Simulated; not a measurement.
Reaction (formal exchange of groups at the Si–Si bond): `O[SiH2][SiH](O)[SiH3]` + `CCCF` → `C[SiH](O)[SiH2]O` + `FCC[SiH3]`

Program: an electronic-structure code. Geometries: PBE0-D4/def2-TZVP. ΔE: electronic, gas phase. CBS: MP2 limit from def2 TZ/QZ plus the TZ coupled-cluster correction, frozen cores. DFT in def2-TZVPP. B3LYP here is the variant with VWN-RPA as its local correlation; programs differ in this. Each species was taken in one conformer, which may not be the lowest.

Problem. Is it downhill or uphill in electronic energy at CCSD(T)/CBS, and by how much? (An estimate is asked.)

Solution. The program gave: Downhill: ΔE = -36.9 kJ/mol.

Problem. What do these levels give: PBE-D4, ωB97X-V, ωB97M-V, PBE, B3LYP, MP2/def2-TZVPP, SCS-MP2/def2-TZVPP, CCSD/def2-TZVPP, CCSD(T)/def2-TZVPP, MP2/def2-QZVPP, SCS-MP2/def2-QZVPP, MP2/CBS(def2)? (Estimate.)

Solution. The calculation gave: PBE-D4 -25.9, ωB97X-V -34.9, ωB97M-V -43.1, PBE -25.7, B3LYP -34.2, MP2/def2-TZVPP -43.9, SCS-MP2/def2-TZVPP -41.7, CCSD/def2-TZVPP -36.8, CCSD(T)/def2-TZVPP -36.5, MP2/def2-QZVPP -44.3, SCS-MP2/def2-QZVPP -42.1, MP2/CBS(def2) -44.2 kJ/mol.

Largest T1 diagnostic among the species: 0.013.

Wall-clock times of runs on species here (11 to 13 atoms): PBE-D4/def2-TZVPP single point (4 runs), 1.7 to 4.3 s each; CCSD(T)/def2-TZVPP single point (4 runs), 36 s to 9.1 min each. They ran on 2 to 4 threads of various Arm Neoverse and Intel Xeon processors. The hosts were shared, and the program was a development build.
